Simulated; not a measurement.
The numbers below are computed, except where a source is named.
Valence configurations of neutral radium (all share [Rn]). Level of theory: scalar-relativistic Kohn-Sham, PBEsol, spin-polarised, spherical densities, point nucleus; open shells are filled with parallel spins first (spin-orbit coupling, left out, can overturn this in heavy ions) (a radial shooting solver on a logarithmic mesh with Libxc functionals). Energies are relative to 7s2; eigenvalues in eV for spin up.

| valence | E (eV) | moment (Bohr magnetons) | e(5f) | e(6d) | e(7p) | e(7s) |
|---|---|---|---|---|---|---|
| 7s2 | 0.000 | 0 | - | - | - | -3.307 |
| 6d0.5 7s1.5 | 0.875 | 1 | - | -1.389 | - | -3.418 |
| 6d1 7s1 | 1.521 | 2 | - | -1.385 | - | -3.454 |
| 7s1 7p1 | 1.948 | 2 | - | - | -1.827 | -4.329 |
| 5f0.5 7s1 7p0.5 | 3.026 | 2 | -0.290 | - | -2.694 | -5.493 |
| 5f1 7s1 | 4.227 | 2 | -0.398 | - | - | -5.740 |
| 5f0.5 7s0.5 7p1 | 4.402 | 2 | -0.254 | - | -2.828 | -5.529 |
| 5f1 7p1 | 7.010 | 2 | -0.236 | - | -2.786 | - |
| 5f2 | 9.443 | 2 | -0.521 | - | - | - |

NIST lists [Rn] 7s2 as the ground configuration; this level of theory agrees among the configurations tried. The energies are those of spherical high-spin densities, not of single terms. No valid solution was reached for [Rn] 5f0.5 7s1.5.

Timing: 10 timed runs behind this (1 unconverged or failed) lasted 0.68 to 7 s of wall time each (median 0.99 s), on one thread (processor not recorded).
